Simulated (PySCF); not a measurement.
C₆H₇ClN₂.
InChI=1S/C6H7ClN2/c7-6-3-4-8-9(6)5-1-2-5/h3-5H,1-2H2

Computed with TDDFT PBE0/def2-SVPD, vertical, gas phase, core orbitals frozen in the response in PySCF. Isolated species at its GFN2-xTB geometry (one conformer only). Torsions of this conformer, `[Cl:1][c:2]1[cH:3][cH:4][n:5][n:6]1[CH:7]1[CH2:8][CH2:9]1`: N5–N6–C7–C8 35°.

```json
{"state": "S1", "E (eV)": "6.28", "E (hartree)": "0.2307", "f": "0.164", "|μ| (D)": "2.63", "symmetry": "A′", "main configurations (H = HOMO, L = LUMO)": "H-1→L (88%), H→L+4 (8%)"}
{"state": "S2", "E (eV)": "6.29", "E (hartree)": "0.2312", "f": "0.0002", "|μ| (D)": "0.09", "symmetry": "–", "main configurations (H = HOMO, L = LUMO)": "H→L+1 (80%), H-1→L+1 (8%)"}
{"state": "S3", "E (eV)": "6.50", "E (hartree)": "0.2388", "f": "0.167", "|μ| (D)": "2.60", "symmetry": "A′", "main configurations (H = HOMO, L = LUMO)": "H→L (91%)"}
{"state": "S4", "E (eV)": "6.56", "E (hartree)": "0.2411", "f": "0.0006", "|μ| (D)": "0.15", "symmetry": "–", "main configurations (H = HOMO, L = LUMO)": "H-1→L+1 (84%), H→L+1 (9%)"}
{"state": "S5", "E (eV)": "6.79", "E (hartree)": "0.2495", "f": "0.0039", "|μ| (D)": "0.39", "symmetry": "A″", "main configurations (H = HOMO, L = LUMO)": "H-2→L (97%)"}
{"state": "S6", "E (eV)": "6.91", "E (hartree)": "0.2539", "f": "0.0012", "|μ| (D)": "0.21", "symmetry": "–", "main configurations (H = HOMO, L = LUMO)": "H→L+2 (77%), H→L+3 (10%)"}
{"state": "S7", "E (eV)": "6.96", "E (hartree)": "0.2559", "f": "0.0035", "|μ| (D)": "0.37", "symmetry": "A″", "main configurations (H = HOMO, L = LUMO)": "H-1→L+2 (87%)"}
{"state": "S8", "E (eV)": "7.39", "E (hartree)": "0.2715", "f": "0.028", "|μ| (D)": "1.00", "symmetry": "A″", "main configurations (H = HOMO, L = LUMO)": "H-1→L+3 (67%), H→L+3 (21%)"}
```

Triplets (Tamm–Dancoff): T1 4.55 eV, H→L (92%); T2 5.01 eV, H-1→L (96%); T3 5.80 eV, H→L+1 (74%), H→L+2 (9%).

The lowest singlet lies at 6.28 eV (198 nm, vacuum ultraviolet) and is strong; its leading configuration is HOMO-1→LUMO (88%). The largest oscillator strength of a single state is 0.167. Löwdin shares by element: HOMO carbon 32% or more, nitrogen 24% or more, chlorine 19% (atoms not listed hold the other 25%); LUMO nitrogen 39%, carbon 32% or more (atoms not listed hold the other 29%). The listed states span 1.11 eV, and the widest gap between neighbours is 0.42 eV (S7 to S8). Of the 8 states listed, 3 reach f = 0.01 and 1 stays under 0.0005. Weighted by f, the mean energy of these states is 6.48 eV. No computed singlet lies in the visible range (380 to 750 nm); the lowest, at 198 nm, stands 3.01 eV above its violet end (3.26 eV). Symmetry labels in Cs follow from the direction of the transition dipole and are given only for states with f of 0.002 or more. The window holds the lowest 8 singlets.

Cost: the TDDFT PBE0/def2-SVPD run behind this (16 atoms in its input) took 56 s of wall time on one thread (processor not recorded).
